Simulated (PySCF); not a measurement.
## Spin-rotation constants: `[H]/N=C(/C)[C@@H](F)C=C`, C₅H₈FN

Cartesian coordinates in Å; atom numbers follow the order of the lines, from 1:
```xyz
15

C    -2.3123    0.4158   -0.4374
C    -1.3891   -0.1069    0.3478
C    -0.1896   -0.8556   -0.1503
F     0.1297   -1.8695    0.7313
C     0.9736    0.1310   -0.2806
C     1.9501    0.1390    0.8440
N     1.1100    0.9264   -1.2409
H    -3.1355    0.9822   -0.0392
H    -2.2851    0.3002   -1.5087
H    -1.4251    0.0088    1.4219
H    -0.3870   -1.3349   -1.1184
H     2.4187   -0.8401    0.9310
H     2.7052    0.8979    0.6662
H     1.4314    0.3406    1.7799
H     0.4008    0.8731   -1.9687
```

Method used: GIAO B97-2/pcSseg-1 magnetisability, rotational g tensor and spin-rotation constants, non-relativistic, gas phase (PySCF 2.14.0). Geometry: GFN2-xTB.

(1) Give the nuclear spin-rotation constants along the inertial axes (H = +C I·J) beside the isotropic shieldings.

(2) How do the rotational constants and the g tensor change when H8, H9, H10, H11, H12, H13, H14, H15 are replaced by deuterium?

Results:

(1) Rotational constants 3.4381, 2.2541, 1.6035 GHz. A star marks the isotopologue with that one atom substituted, in its own axes.
| atom | isotope | Caa (kHz) | Cbb (kHz) | Ccc (kHz) | mean (kHz) | σ (ppm) |
| --- | --- | --- | --- | --- | --- | --- |
| F4 | 19F | 1.600 | 1.287 | 0.904 | 1.264 | 379.0 |
| N7 | 14N | 0.621 | 0.486 | 0.177 | 0.428 | -57.2 |
| H8 | 1H | -0.016 | -0.242 | -0.031 | -0.096 | 26.5 |
| H9 | 1H | -0.358 | -0.152 | 0.065 | -0.148 | 26.4 |
| H10 | 1H | -0.368 | -0.157 | 0.099 | -0.142 | 25.5 |
| H11 | 1H | -0.285 | -0.268 | 0.101 | -0.151 | 26.8 |
| H12 | 1H | -0.250 | -0.060 | -0.126 | -0.145 | 29.3 |
| H13 | 1H | -0.091 | -0.117 | -0.168 | -0.125 | 29.7 |
| H14 | 1H | -0.297 | -0.225 | -0.001 | -0.174 | 29.7 |
| H15 | 1H | 0.076 | -0.102 | -0.058 | -0.028 | 21.8 |
| C1 | 13C* | 1.010 | 0.438 | 0.632 | 0.693 | 66.8 |
| C2 | 13C* | 1.065 | 0.518 | 0.735 | 0.773 | 43.2 |
| C3 | 13C* | 0.985 | 0.527 | 0.446 | 0.653 | 86.1 |
| C5 | 13C* | 1.586 | 0.891 | 0.498 | 0.992 | 6.2 |
| C6 | 13C* | 0.496 | 0.371 | 0.243 | 0.370 | 160.6 |

For the geometry as given, no vibrational averaging.

(2) Constants 3.0502, 1.8793, 1.4117 GHz; g -0.0305, -0.0131, -0.0144, against -0.0331, -0.0159, -0.0169 before.

The PySCF run behind this (15 atoms in its input) needed 27 s of wall time on one thread of Arm Neoverse V1, with a peak memory of 0.77 GiB. The host was shared with other jobs, which can slow a run.
